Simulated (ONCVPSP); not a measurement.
Cutoff test, W (Z = 74), ONCV

ONCVPSP 4.0.1 input, shortened (lines: element, Z, core and valence counts, functional; n l f; lmax; l rc ep ncon nbas qcut; lloc lpopt rc5 dvloc0; l nproj debl; icmod fcfact rcfact), PBEsol, scalar-relativistic:

```
  W 74.00   10    4  -116133      upf
    1    0    2.00
    2    0    2.00
    2    1    6.00
    3    0    2.00
    3    1    6.00
    3    2   10.00
    4    0    2.00
    4    1    6.00
    4    2   10.00
    4    3   14.00
    5    0    2.00
    5    1    6.00
    5    2    4.00
    6    0    2.00
    2
    0    2.05    0.00    3    7    4.90
    1    2.10    0.00    4    8    5.20
    2    2.60    0.00    5   10    6.20
    4    5    1.70    6.00
    0    2    2.40
    1    2    3.00
    2    2    3.30
    3    5.75    1.75
```

For each optimised wave give the share of its norm inside rc, the residual kinetic energy above qcut (Ha) and the cutoffs (Ha) for errors of 10, 1, 0.1 and 0.01 mHa per electron.

```tsv
wave	norm inside rc	residual KE	10 mHa	1 mHa	0.1 mHa	0.01 mHa
5s	0.988	3.5e-06	5.2	6.9	8.2	9.6
6s	0.140	5.1e-05	4.1	5.6	10.7	38.3
5p	0.958	4.8e-05	8.7	10.9	13.2	26.2
p projector 2	0.176	4.5e-05	8.4	10.8	13.1	26.8
5d	0.766	4.3e-07	9.8	12.8	15.2	16.9
d projector 2	0.197	1.0e-05	12.3	15.1	17.1	20.4
```

The occupied waves need 13 Ha and 15 Ha for 1 and 0.1 mHa. 1 of 4 tests not solved or not reliable.

The ONCVPSP run behind this took 3.9 s (wall time) on one thread (processor not recorded).
